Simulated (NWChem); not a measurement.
Species: C2H4F2OSi; SMILES F[C@H]([SiH2]F)C=O

```xyz
10

O     -1.0438    -2.2034     0.3320
C     -0.9250    -1.2059    -0.3216
C      0.3658    -0.4675    -0.5119
F      1.4284    -1.1558     0.0195
Si     0.3760     1.2410     0.3481
F     -0.8180     2.1233    -0.3149
H     -1.7937    -0.7174    -0.8382
H      0.5188    -0.3154    -1.5991
H      0.1134     1.0731     1.7993
H      1.6804     1.8973     0.0800
```
Atoms are numbered in this order, from 1.

Results from NWChem. All runs use the structure optimised with PBE0/def2-SVP. Atomic charges in e: unrestrained fits to the electrostatic potential beside Mulliken populations; buried atoms are poorly determined by the fit.

**Question.** What does the run give for B3LYP/def2-SVP? Quantities: ESP O1; Mulliken O1; ESP C2; Mulliken C2; ESP C3; Mulliken C3; ESP F4; Mulliken F4; ESP Si5; Mulliken Si5; relative RMS misfit of the potential (%).

**Answer.** 
```yaml
ESP O1: -0.42
Mulliken O1: -0.18
ESP C2: 0.45
Mulliken C2: 0.12
ESP C3: 0.14
Mulliken C3: 0.05
ESP F4: -0.25
Mulliken F4: -0.24
ESP Si5: 0.62
Mulliken Si5: 0.71
relative RMS misfit of the potential (%): 19
```
